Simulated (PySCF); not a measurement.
## Structure revision by computed shifts

A compound C$_{7}$H$_{11}$OP gives the data below (simulated from a calculation) and was assigned the structure `COc1cc(C)[pH]c1C`.

$^{13}$C{$^{1}$H} NMR (computed): δ 148.0 (CH, 2C), 133.7 (CH, 2C), 65.9 (CH2), 38.4 (CH), 20.6 (CH3).

$^{1}$H NMR (500 MHz, computed): δ 7.01 (m, 2H), 6.51 (m, 2H), 4.28 (m, 2H), 3.20 (m, 1H), 0.98 (d, 3H), 0.59 (br s, 1H).

- PBE0/pcSseg-1 with gauge-including orbitals
- GFN2-xTB geometry
- code: PySCF
- fast rotation and ring inversion assumed for equivalent nuclei, gas phase, a single conformation, no relativistic terms

Scale: TMS for $^{1}$H (σref 31.72), $^{13}$C (σref 186.93) (reference shieldings calculated alike).

(1) Compare with the shifts computed for the proposed structure, pairing carbons in order of shift.

(2) Which isomer fits?

## Answers

(1) Atoms are numbered as in `[CH3:1][O:2][c:3]1[cH:4][c:5]([CH3:6])[pH:7][c:8]1[CH3:9]`. Hydrogens are named by the atom that carries them.

```
atom  computed for proposal  given list  difference
  C3                  165.4       148.0       +17.4
  C5                  154.7       148.0        +6.7
  C4                  132.0       133.7        -1.7
  C8                  119.0       133.7       -14.7
  C1                   58.2        65.9        -7.7
  C6                   21.4        38.4       -17.0
  C9                   13.8        20.6        -6.8
```

The rms difference is 11.7 ppm and the largest +17.4 ppm at C3 (unsaturated ring carbon). The proposal also would give 7 carbon signals, not 5. The carbon types in order of shift don't match either: C, C, CH, C, CH3, CH3, CH3 for the proposal against CH, CH, CH, CH, CH2, CH, CH3 in the data. The proposal doesn't fit.

(2) SMILES C1=CP(CO)C=CC1C.

- δC 148.0, 133.7: alkene CH; the olefinic region.
- δC 65.9: sp3 CH2 bonded to O and P; the inductive effect lowers its shielding.
- δH 4.28: hydrogen on an sp3 CH2 bonded to O and P; its carbon carries O, an electronegative neighbour.
- δH 0.59: hydrogen on an alcohol oxygen; exchangeable, gas-phase position.

Other isomers checked: C=CC1=C(C(C)C)[P@@H]1=O (rms 18.4 ppm).

This is the structure that produced the data.

The OH or NH signal is concentration- and solvent-dependent in practice; the value given is the gas-phase one. Splittings by $^{31}$P in the carbon and heteronuclear signals aren't shown, as no couplings were computed. Shifts are as computed. Against solution values, carbons near 30 ppm lie about +3 ppm off and those near 130 ppm about +5 ppm. Of 1211 compounds with measured shifts, 218 miss one by over three times the rms of a fit or turn the order of signals round; such compounds aren't used in these exercises. No couplings were computed; multiplicities are counted from neighbouring protons, with m where these are inequivalent, close in shift, in a saturated or five-membered ring or joined by F or P, and br s for small geminal =CH2 splittings.

Cost: 3 timed runs behind this (PBE0/pcSseg-1 NMR shielding; inputs of 20 atoms) needed 34 s to 2 min of wall time each, on one thread of Intel Xeon 6975P-C (where recorded). Some hosts were shared with other jobs, which can slow a run.
